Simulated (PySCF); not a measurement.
PySCF input for ClGeH₄N, SMILES [NH2][GeH2][Cl], PBE/def2-TZVPD. Coordinates come from a ωB97X-D3(BJ)/def2-SVP optimisation. One conformer was computed; it need not be the lowest.

```python
import numpy as np
from pyscf import gto, scf, dft, lo
from pyscf.data import radii
from pyscf.prop.polarizability import rks as pol

mol = gto.M(
    atom='''
    Ge   -0.40173585   -0.39387497   -0.00000000
    N     0.94918764   -1.60513152    0.00000000
    Cl    0.32673262    1.65785355    0.00000000
    H    -1.20950636   -0.55926231   -1.28710886
    H    -1.20950636   -0.55926232    1.28710886
    H     1.53789594   -1.61253305    0.82912735
    H     1.53789593   -1.61253305   -0.82912736
    ''',
    basis='def2-TZVPD',
    charge=0,
    spin=0,
    symmetry=True,
    max_memory=1600,
    verbose=4,
)
mf = dft.RKS(mol, xc='pbe').density_fit(auxbasis='def2-universal-jkfit')
mf.grids.level = 3
mf.conv_tol = 1e-10
mf.max_cycle = 100
mf.kernel()
mf.analyze()

# [left out here: the lines that compute and print the populations, bond orders and multipoles]
```

Output:

```
[...]
MO #91 (A' #60), energy= 0.743480423041667 occ= 0
MO #92 (A" #32), energy= 0.802353193669038 occ= 0
MO #93 (A' #61), energy= 0.811765733009253 occ= 0
MO #94 (A' #62), energy= 0.871333767039875 occ= 0
MO #95 (A" #33), energy= 0.980261917044503 occ= 0
MO #96 (A' #63), energy= 1.00992450417693 occ= 0
MO #97 (A' #64), energy= 1.06464217503988 occ= 0
MO #98 (A" #34), energy= 1.07745579459375 occ= 0
MO #99 (A' #65), energy= 1.09249009134474 occ= 0
MO #100 (A' #66), energy= 1.11361043864232 occ= 0
MO #101 (A" #35), energy= 1.11940955004418 occ= 0
MO #102 (A" #36), energy= 1.15732334180322 occ= 0
MO #103 (A' #67), energy= 1.16267346781092 occ= 0
MO #104 (A' #68), energy= 1.22017552455874 occ= 0
MO #105 (A" #37), energy= 1.25660160863022 occ= 0
MO #106 (A' #69), energy= 1.26192948054919 occ= 0
MO #107 (A" #38), energy= 1.29689138629732 occ= 0
MO #108 (A' #70), energy= 1.32492956598023 occ= 0
MO #109 (A' #71), energy= 1.41760176616408 occ= 0
MO #110 (A" #39), energy= 1.45790908964586 occ= 0
MO #111 (A' #72), energy= 1.55593155627363 occ= 0
MO #112 (A' #73), energy= 1.57874835235213 occ= 0
MO #113 (A" #40), energy= 1.70306008482933 occ= 0
MO #114 (A' #74), energy= 1.76244145784257 occ= 0
MO #115 (A" #41), energy= 1.81624614045223 occ= 0
MO #116 (A' #75), energy= 1.83799732177464 occ= 0
MO #117 (A' #76), energy= 1.87880546640483 occ= 0
MO #118 (A" #42), energy= 1.89018117903505 occ= 0
MO #119 (A' #77), energy= 1.90179960195382 occ= 0
MO #120 (A" #43), energy= 1.91818453844462 occ= 0
MO #121 (A' #78), energy= 1.9325236018665 occ= 0
MO #122 (A" #44), energy= 1.94100065165589 occ= 0
MO #123 (A' #79), energy= 1.95991984384238 occ= 0
MO #124 (A" #45), energy= 2.0174673877046 occ= 0
MO #125 (A' #80), energy= 2.02231077790949 occ= 0
MO #126 (A" #46), energy= 2.04124571615385 occ= 0
MO #127 (A' #81), energy= 2.05232899485023 occ= 0
MO #128 (A' #82), energy= 2.10105257868168 occ= 0
MO #129 (A" #47), energy= 2.11199247724289 occ= 0
MO #130 (A" #48), energy= 2.18862915961881 occ= 0
MO #131 (A' #83), energy= 2.21907795720588 occ= 0
MO #132 (A' #84), energy= 2.29727325418144 occ= 0
MO #133 (A" #49), energy= 2.31761238694048 occ= 0
MO #134 (A" #50), energy= 2.33432033880161 occ= 0
MO #135 (A' #85), energy= 2.34466378681298 occ= 0
MO #136 (A' #86), energy= 2.38242290283673 occ= 0
MO #137 (A' #87), energy= 2.40107735090504 occ= 0
MO #138 (A' #88), energy= 2.44112540809691 occ= 0
MO #139 (A" #51), energy= 2.50217044607657 occ= 0
MO #140 (A' #89), energy= 2.53190477173019 occ= 0
MO #141 (A" #52), energy= 2.63936035274147 occ= 0
MO #142 (A' #90), energy= 2.6639744902638 occ= 0
MO #143 (A' #91), energy= 2.72639991392709 occ= 0
MO #144 (A' #92), energy= 2.80326197825696 occ= 0
MO #145 (A' #93), energy= 2.81249886123192 occ= 0
MO #146 (A" #53), energy= 2.81255406094326 occ= 0
MO #147 (A" #54), energy= 2.88912741094934 occ= 0
MO #148 (A' #94), energy= 2.90839622793852 occ= 0
MO #149 (A' #95), energy= 2.94984450515068 occ= 0
MO #150 (A" #55), energy= 2.96180170536471 occ= 0
MO #151 (A' #96), energy= 3.13767887422912 occ= 0
MO #152 (A" #56), energy= 3.22251484235692 occ= 0
MO #153 (A' #97), energy= 4.02828190274756 occ= 0
MO #154 (A' #98), energy= 4.06056439621856 occ= 0
MO #155 (A' #99), energy= 4.16970046981752 occ= 0
MO #156 (A" #57), energy= 4.21901993336631 occ= 0
MO #157 (A" #58), energy= 4.26238081382642 occ= 0
MO #158 (A" #59), energy= 4.33879564515944 occ= 0
MO #159 (A' #100), energy= 4.51269290767516 occ= 0
MO #160 (A" #60), energy= 4.68208141732112 occ= 0
MO #161 (A' #101), energy= 4.68261287282811 occ= 0
MO #162 (A' #102), energy= 4.76173275841514 occ= 0
MO #163 (A' #103), energy= 4.79997509198834 occ= 0
MO #164 (A" #61), energy= 4.91033254536615 occ= 0
MO #165 (A' #104), energy= 4.9584989401087 occ= 0
MO #166 (A" #62), energy= 5.2467027551463 occ= 0
MO #167 (A' #105), energy= 5.5984500449513 occ= 0
MO #168 (A' #106), energy= 5.98319580829178 occ= 0
MO #169 (A" #63), energy= 10.6728939797803 occ= 0
MO #170 (A' #107), energy= 10.6847566600103 occ= 0
MO #171 (A' #108), energy= 10.9705339141298 occ= 0
MO #172 (A' #109), energy= 25.2709717764392 occ= 0
MO #173 (A' #110), energy= 31.7752359643554 occ= 0
 ** Mulliken pop on meta-lowdin orthogonal AOs  **
 ** Mulliken pop  **
pop of  0 Ge 1s           1.99998
pop of  0 Ge 2s           1.99965
pop of  0 Ge 3s           1.99890
pop of  0 Ge 4s           1.13330
pop of  0 Ge 5s           0.00498
pop of  0 Ge 6s           0.00099
pop of  0 Ge 7s           0.00053
pop of  0 Ge 2px          1.99995
pop of  0 Ge 2py          1.99995
pop of  0 Ge 2pz          1.99995
pop of  0 Ge 3px          1.99978
pop of  0 Ge 3py          1.99976
pop of  0 Ge 3pz          1.99981
pop of  0 Ge 4px          0.70437
pop of  0 Ge 4py          0.57509
pop of  0 Ge 4pz          0.88836
pop of  0 Ge 5px          0.00733
pop of  0 Ge 5py          0.01063
pop of  0 Ge 5pz          0.00856
pop of  0 Ge 6px          0.00018
pop of  0 Ge 6py          0.00022
pop of  0 Ge 6pz          0.00020
pop of  0 Ge 3dxy         1.99874
pop of  0 Ge 3dyz         1.99910
pop of  0 Ge 3dz^2        1.99869
pop of  0 Ge 3dxz         1.99865
pop of  0 Ge 3dx2-y2      1.99915
pop of  0 Ge 4dxy         0.00418
pop of  0 Ge 4dyz         0.00299
pop of  0 Ge 4dz^2        0.00270
pop of  0 Ge 4dxz         0.00358
pop of  0 Ge 4dx2-y2      0.00723
pop of  0 Ge 5dxy         0.00147
pop of  0 Ge 5dyz         0.00180
pop of  0 Ge 5dz^2        0.00058
pop of  0 Ge 5dxz         0.00065
pop of  0 Ge 5dx2-y2      0.00441
pop of  0 Ge 6dxy         0.00028
pop of  0 Ge 6dyz         0.00024
pop of  0 Ge 6dz^2        0.00047
pop of  0 Ge 6dxz         0.00067
pop of  0 Ge 6dx2-y2      0.00053
pop of  0 Ge 7dxy         0.00027
pop of  0 Ge 7dyz         0.00015
pop of  0 Ge 7dz^2        0.00016
pop of  0 Ge 7dxz         0.00016
pop of  0 Ge 7dx2-y2      0.00073
pop of  0 Ge 4f-3         0.00092
pop of  0 Ge 4f-2         0.00018
pop of  0 Ge 4f-1         0.00033
pop of  0 Ge 4f+0         0.00015
pop of  0 Ge 4f+1         0.00107
pop of  0 Ge 4f+2         0.00013
pop of  0 Ge 4f+3         0.00110
pop of  1 N 1s            1.99989
pop of  1 N 2s            1.36982
pop of  1 N 3s            0.00256
pop of  1 N 4s            0.00190
pop of  1 N 5s            0.00038
pop of  1 N 6s            0.00011
pop of  1 N 2px           1.37726
pop of  1 N 2py           1.64437
pop of  1 N 2pz           1.23287
pop of  1 N 3px           0.00336
pop of  1 N 3py           0.01240
pop of  1 N 3pz           0.00136
pop of  1 N 4px           0.00048
pop of  1 N 4py           0.00064
pop of  1 N 4pz           0.00041
pop of  1 N 3dxy          0.00216
pop of  1 N 3dyz          0.00090
pop of  1 N 3dz^2         0.00089
pop of  1 N 3dxz          0.00124
pop of  1 N 3dx2-y2       0.00140
pop of  1 N 4dxy          0.00031
pop of  1 N 4dyz          0.00035
pop of  1 N 4dz^2         0.00010
pop of  1 N 4dxz          0.00048
pop of  1 N 4dx2-y2       0.00015
pop of  1 N 5dxy          0.00027
pop of  1 N 5dyz          0.00019
pop of  1 N 5dz^2         0.00037
pop of  1 N 5dxz          0.00057
pop of  1 N 5dx2-y2       0.00084
pop of  1 N 4f-3          0.00022
pop of  1 N 4f-2          0.00005
pop of  1 N 4f-1          0.00008
pop of  1 N 4f+0          0.00004
pop of  1 N 4f+1          0.00086
pop of  1 N 4f+2          0.00014
pop of  1 N 4f+3          0.00028
pop of  2 Cl 1s           1.99999
pop of  2 Cl 2s           1.99963
pop of  2 Cl 3s           1.89014
pop of  2 Cl 4s           0.00239
pop of  2 Cl 5s           0.00101
pop of  2 Cl 6s           0.00045
pop of  2 Cl 2px          1.99989
pop of  2 Cl 2py          1.99987
pop of  2 Cl 2pz          1.99989
pop of  2 Cl 3px          1.88881
pop of  2 Cl 3py          1.58328
pop of  2 Cl 3pz          1.94858
pop of  2 Cl 4px          0.00205
pop of  2 Cl 4py          0.00174
pop of  2 Cl 4pz          0.00242
pop of  2 Cl 5px          0.00020
pop of  2 Cl 5py          0.00037
pop of  2 Cl 5pz          0.00020
pop of  2 Cl 6px          0.00016
pop of  2 Cl 6py          0.00009
pop of  2 Cl 6pz          0.00018
pop of  2 Cl 7px          0.00005
pop of  2 Cl 7py          0.00014
pop of  2 Cl 7pz          0.00002
pop of  2 Cl 3dxy         0.00435
pop of  2 Cl 3dyz         0.00224
pop of  2 Cl 3dz^2        0.00214
pop of  2 Cl 3dxz         0.00033
pop of  2 Cl 3dx2-y2      0.00492
pop of  2 Cl 4dxy         0.00056
pop of  2 Cl 4dyz         0.00041
pop of  2 Cl 4dz^2        0.00021
pop of  2 Cl 4dxz         0.00001
pop of  2 Cl 4dx2-y2      0.00050
pop of  2 Cl 5dxy         0.00015
pop of  2 Cl 5dyz         0.00025
pop of  2 Cl 5dz^2        0.00021
pop of  2 Cl 5dxz         0.00001
pop of  2 Cl 5dx2-y2      0.00029
pop of  2 Cl 4f-3         0.00024
pop of  2 Cl 4f-2         0.00006
pop of  2 Cl 4f-1         0.00017
pop of  2 Cl 4f+0         0.00008
pop of  2 Cl 4f+1         0.00004
pop of  2 Cl 4f+2         0.00009
pop of  2 Cl 4f+3         0.00033
pop of  3 H 1s            1.04031
pop of  3 H 2s            0.00409
pop of  3 H 3s            0.00064
pop of  3 H 2px           0.00083
pop of  3 H 2py           0.00049
pop of  3 H 2pz           0.00164
pop of  3 H 3px           0.00090
pop of  3 H 3py           0.00094
pop of  3 H 3pz           0.00058
pop of  4 H 1s            1.04031
pop of  4 H 2s            0.00409
pop of  4 H 3s            0.00064
pop of  4 H 2px           0.00083
pop of  4 H 2py           0.00049
pop of  4 H 2pz           0.00164
pop of  4 H 3px           0.00090
pop of  4 H 3py           0.00094
pop of  4 H 3pz           0.00058
pop of  5 H 1s            0.75025
pop of  5 H 2s            0.00436
pop of  5 H 3s            0.00371
pop of  5 H 2px           0.00134
pop of  5 H 2py           0.00448
pop of  5 H 2pz           0.00060
pop of  5 H 3px           0.00082
pop of  5 H 3py           0.00217
pop of  5 H 3pz           0.00049
pop of  6 H 1s            0.75025
pop of  6 H 2s            0.00436
pop of  6 H 3s            0.00371
pop of  6 H 2px           0.00134
pop of  6 H 2py           0.00448
pop of  6 H 2pz           0.00060
pop of  6 H 3px           0.00082
pop of  6 H 3py           0.00217
pop of  6 H 3pz           0.00049
 [note: PySCF takes these on meta-Lowdin orbitals]
 ** Mulliken atomic charges  **
charge of    0Ge =      0.63608
charge of    1N =     -0.65972
charge of    2Cl =     -0.33913
charge of    3H =     -0.05041
charge of    4H =     -0.05041
charge of    5H =      0.23180
charge of    6H =      0.23180
Dipole moment(X, Y, Z, Debye):  0.33844, -1.70854, -0.00000
Mulliken charges [ 0.3025 -0.479  -0.3889  0.0623  0.0623  0.2204  0.2204] spin [0. 0. 0. 0. 0. 0. 0.]
lowdin charges [ 0.3737 -0.228   0.0142 -0.0837 -0.0837  0.0038  0.0038] spin [0. 0. 0. 0. 0. 0. 0.]
meta_lowdin charges [ 0.6361 -0.6597 -0.3391 -0.0504 -0.0504  0.2318  0.2318] spin [0. 0. 0. 0. 0. 0. 0.]
IAO charges [ 0.7445 -0.7854 -0.35   -0.0754 -0.0754  0.2708  0.2708] spin [0. 0. 0. 0. 0. 0. 0.]
bond order Ge1-N2: Mayer 1.115, Wiberg (Lowdin) 1.422
bond order Ge1-Cl3: Mayer 0.898, Wiberg (Lowdin) 1.851
bond order N2-Cl3: Mayer 0.085, Wiberg (Lowdin) 0.219
bond order Ge1-H4: Mayer 0.897, Wiberg (Lowdin) 0.864
bond order N2-H4: Mayer 0.034, Wiberg (Lowdin) 0.150
bond order Cl3-H4: Mayer 0.032, Wiberg (Lowdin) 0.165
bond order Ge1-H5: Mayer 0.897, Wiberg (Lowdin) 0.864
bond order N2-H5: Mayer 0.034, Wiberg (Lowdin) 0.150
bond order Cl3-H5: Mayer 0.032, Wiberg (Lowdin) 0.165
bond order H4-H5: Mayer 0.024, Wiberg (Lowdin) 0.116
bond order Ge1-H6: Mayer 0.017, Wiberg (Lowdin) 0.169
bond order N2-H6: Mayer 0.955, Wiberg (Lowdin) 1.138
bond order Ge1-H7: Mayer 0.017, Wiberg (Lowdin) 0.169
bond order N2-H7: Mayer 0.955, Wiberg (Lowdin) 1.138
bond order H6-H7: Mayer 0.013, Wiberg (Lowdin) 0.134
dipole / D [ 0.3384 -1.7085 -0.    ] traceless quadrupole (Buckingham) / D A [[ 4.5194 -3.0887 -0.    ]
 [-3.0887 -7.2167  0.    ]
 [-0.      0.      2.6973]]
ESP charges [ 0.4057 -0.8454 -0.254  -0.0073 -0.0073  0.3541  0.3541]
Isotropic polarizability 57.6257775082
Polarizability anisotropy 16.1567656681
```

The run converged.
